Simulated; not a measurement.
`[Br][SnH3]` + `OC(F)(F)F` → `FC(F)(F)[O][SnH3]` + HBr at 700 K and 1 bar (ligand exchange at the Sn–Br bond).

Isolated molecules relaxed with PBE0-D4/def2-TZVP; ΔE leaves out vibrations. CCSD(T)/CBS adds triple-zeta CCSD(T) − MP2 to the extrapolated MP2 energy (def2 sets, frozen cores). Elements past krypton have def2 core potentials. For Br, Sn outer-core shells are correlated without core-valence functions, which leaves a few kJ/mol of doubt a bond. Scalar relativity is left out up to krypton. Each species was taken in one conformer, which may not be the lowest.

```csv
species,CCSD(T)/CBS energy (Eh),H − E (kJ/mol),S (J/(mol·K))
`[Br][SnH3]`,-2789.16986,98.8,350.6
`OC(F)(F)F`,-413.21409,127.1,364.8
`FC(F)(F)[O][SnH3]`,-628.44046,183.0,497.2
HBr,-2573.91920,36.5,223.7
```

H − E and S are ideal-gas, rigid-rotor, harmonic terms from PBE0-D4/def2-TZVP, for one conformer and one mirror image of each species. 1 Eh = 2625.50 kJ/mol, R = 8.31446 J/(mol·K).

Task: By hand: ΔE, ΔH, ΔS and ΔG.

Result: ΔE = (-628.44046) + (-2573.91920) − (-2789.16986) − (-413.21409) = 0.02429 Eh = 63.8 kJ/mol. Δ(H − E) = 183.0 + 36.5 − 98.8 − 127.1 = -6.4, so ΔH = 57.4 kJ/mol. ΔS = 497.2 + 223.7 − 350.6 − 364.8 = 5.5 J/(mol·K). ΔG = 57.4 − 700 × (5.5)/1000 = 53.5 kJ/mol.

Task: By hand: the equilibrium constant, and the temperature at which ΔG would vanish if ΔH and ΔS stayed fixed.

Result: log₁₀ K = −ΔG/(RT ln 10) = -4.0. ΔG = 0 at ΔH/ΔS = 10436 K, far beyond where these terms or the molecules hold.

The number of gas molecules stays the same, so ΔS is small and ΔH decides. A doubt of 5 kJ/mol in ΔE shifts log₁₀ K by 0.4 here. Other conformers and mirror images would add mixing entropy, several J/(mol·K) or more a flexible species. Modes under 60 cm⁻¹, often nearly free rotors, make the harmonic entropy too high. These are equilibria of isolated gas molecules and say nothing of rates. Largest T1 diagnostic: 0.013 (customary marks: 0.02 for closed shells, 0.045 for open ones).

Wall times of runs on species here (2 to 9 atoms): PBE0-D4/def2-TZVP relaxation (4 runs), 2.5 to 47 s each; PBE0-D4/def2-TZVP vibrational analysis (4 runs), 3.5 s to 2.8 min each. They ran on 2 to 4 threads of AMD EPYC 7R13 or Arm Neoverse V1 (where recorded). Some hosts were shared, and the program was a development build.
